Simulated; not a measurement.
A set of 12 reactions (ligand exchange), with CCSD(T)/CBS values in kJ/mol:

| reaction | ΔE |
| --- | --- |
| `[SiH3]N([SiH3])[Si]Cl` + `CC(C)(C)O` → `CC(C)(C)O[Si]Cl` + `[SiH3]N[SiH3]` | -31.1 |
| `CB[Si](F)(F)F` + `C=N` → `C=NBC` + `F[SiH](F)F` | -131.8 |
| `BN(B)CC` + `O[SiH](S)Cl` → `BO[SiH](S)Cl` + `BNCC` | -30.0 |
| `C[CH2][Ge][CH2]C` + CH₃OH → `C[CH2][Ge][O]C` + `CC` | -117.6 |
| `OB[NH][GaH2]` + H₂S → `[SH][GaH2]` + `NBO` | -63.0 |
| `BC[O][Al]([F])[SH]` + `N[SiH3]` → `BN[SiH3]` + `C[O][Al]([F])[SH]` | -141.3 |
| `C[N](C)[Hf]([Br])([N](C)C)[N](C)C` + H₂Se → `C[N](C)[Hf]([SeH])([N](C)C)[N](C)C` + HBr | 67.4 |
| `BO[SiH2]C#C` + `[SiH3]S` → `C#C[SiH2]S[SiH3]` + `BO` | 19.2 |
| `[CH3][Al]([I])[CH2]O` + HI → `[CH3][Al]([I])[I]` + CH₃OH | -183.3 |
| `C[SiH](C)[NH][GaH2]` + `S[SiH2]Cl` → `C[SiH](C)S[SiH2]Cl` + `[NH2][GaH2]` | -14.3 |
| `FC[SiH]([SiH3])Cl` + H–F → `F[SiH]([SiH3])Cl` + `CF` | -149.0 |
| `BC(=C)S[SiH2]F` + `S[SiH2]Cl` → `F[SiH2]S[SiH2]Cl` + `BC(=C)S` | -10.3 |

Isolated molecules relaxed with PBE0-D4/def2-TZVP; ΔE leaves out vibrations. CBS: MP2 limit from def2 TZ/QZ plus the TZ coupled-cluster correction, frozen cores. This one scheme is used for every species. DFT in def2-TZVPP. def2 core potentials past Kr. For Br, Ga, Ge, Hf, I, Se outer-core shells are correlated without core-valence functions, which leaves a few kJ/mol of doubt a bond. Scalar relativity is left out up to krypton. Each species was taken in one conformer, which may not be the lowest. Close contacts that the SMILES don't draw, and that count in the energies: Ga···O 2.21 Å in `OB[NH][GaH2]`.

Q: Give the mean, mean absolute and largest difference (level minus CCSD(T)/CBS, kJ/mol) for: PBE-D4, ωB97X-V, ωB97M-V, B2PLYP, PBE, r2SCAN, MP2/def2-TZVPP, SCS-MP2/def2-TZVPP, CCSD/def2-TZVPP, CCSD(T)/def2-TZVPP, HF/def2-QZVPP, MP2/def2-QZVPP, SCS-MP2/def2-QZVPP, HF/CBS(def2). (Estimate.)

A: Computed: 
```json
{"level": "PBE-D4", "mean": "-2.3", "mean absolute": "7.2", "largest": "-15.5"}
{"level": "ωB97X-V", "mean": "0.2", "mean absolute": "3.8", "largest": "8.4"}
{"level": "ωB97M-V", "mean": "-0.1", "mean absolute": "3.0", "largest": "9.8"}
{"level": "B2PLYP", "mean": "-2.9", "mean absolute": "6.7", "largest": "-13.7"}
{"level": "PBE", "mean": "-2.7", "mean absolute": "6.4", "largest": "-17.3"}
{"level": "r2SCAN", "mean": "-3.1", "mean absolute": "5.2", "largest": "-12.9"}
{"level": "MP2/def2-TZVPP", "mean": "-1.6", "mean absolute": "2.7", "largest": "-9.1"}
{"level": "SCS-MP2/def2-TZVPP", "mean": "-0.8", "mean absolute": "3.7", "largest": "-7.3"}
{"level": "CCSD/def2-TZVPP", "mean": "1.7", "mean absolute": "3.6", "largest": "8.3"}
{"level": "CCSD(T)/def2-TZVPP", "mean": "1.3", "mean absolute": "2.3", "largest": "6.9"}
{"level": "HF/def2-QZVPP", "mean": "-2.4", "mean absolute": "13.2", "largest": "-30.3"}
{"level": "MP2/def2-QZVPP", "mean": "-2.4", "mean absolute": "3.1", "largest": "-9.5"}
{"level": "SCS-MP2/def2-QZVPP", "mean": "-1.6", "mean absolute": "3.3", "largest": "-7.6"}
{"level": "HF/CBS(def2)", "mean": "-2.5", "mean absolute": "13.2", "largest": "-30.7"}
```

The largest T1 diagnostic in the set is 0.014, for `[NH2][GaH2]` (customary mark 0.02).

CCSD(T)/CBS is a level of theory with its own doubt, and the functionals carry their triple-zeta basis error, so these figures describe this set and don't rank the functionals.

Wall-clock times of runs on species here (2 to 30 atoms): PBE-D4/def2-TZVPP single point (46 runs), 0.2 to 11 s each on 2 to 11 threads, plus one NVIDIA H100 GPU for 7 of the runs; B97M-V/def2-TZVPP single point (37 runs), 0.45 to 20 s each on 2 to 11 threads, plus one NVIDIA H100 GPU for 6 of the runs; wB97M-V/def2-TZVPP single point (46 runs), 0.55 to 21 s each on 2 to 11 threads, plus one NVIDIA H100 GPU for 7 of the runs; CCSD(T)/def2-QZVPP single point (15 runs), 0.75 s to 4.8 min each on 2 to 4 threads, plus one NVIDIA H100 GPU for 3 of the runs; PBE0-D4/def2-TZVP relaxation (46 runs), 0.6 s to 1.7 min each on 2 to 11 threads, plus one NVIDIA H100 GPU for 9 of the runs; PBE0-D4/def2-TZVP vibrational analysis (34 runs), 1.2 s to 4.5 min each on 2 to 4 threads, plus one NVIDIA H100 GPU for 4 of the runs. They ran on various AMD EPYC, Arm Neoverse and Intel Xeon processors (where recorded). Some hosts and some GPUs were shared, and the program was a development build.
